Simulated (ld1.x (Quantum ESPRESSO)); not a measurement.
## Pseudopotential generation for tellurium: PAW, PBE, scalar-relativistic.

Te (Z = 52), PAW, made with ld1.x (Quantum ESPRESSO) 7.5 (PBE, scalar-relativistic). Core [Kr], reference 4d10 5s2 5p3 (charge +1). Waves: 5s (bound): rcut 1.60, rcutus 2.05 bohr; 5s channel at 0.05 Ry: rcut 1.60, rcutus 2.05 bohr; 5p (bound): rcut 2.35, rcutus 2.50 bohr; 5p channel at 1.55 Ry: rcut 2.35, rcutus 2.50 bohr; 4d (bound): rcut 0.65, rcutus 0.85 bohr; 4d channel at -0.1 Ry: rcut 0.65, rcutus 0.85 bohr; 4f channel at 0.2 Ry: rcut 2.05, rcutus 2.55 bohr; 4f channel at 2.15 Ry: rcut 2.05, rcutus 2.55 bohr. Local part: all-electron potential smoothed inside 0.70 bohr (lloc = -1). Core correction: Bessel-smoothed model core, default radius (core density twice the valence density). Augmentation charge: PSQ, radius 0.45 bohr.

(1) Is a potential produced?

Results:

(1) No. ld1.x (Quantum ESPRESSO) 7.5 stopped with "find_q: too many iterations": no Bessel wave vectors were found for the pseudised augmentation function at its matching radius.

Timing: the run behind this lasted 0.67 s of wall time on one thread (processor not recorded).
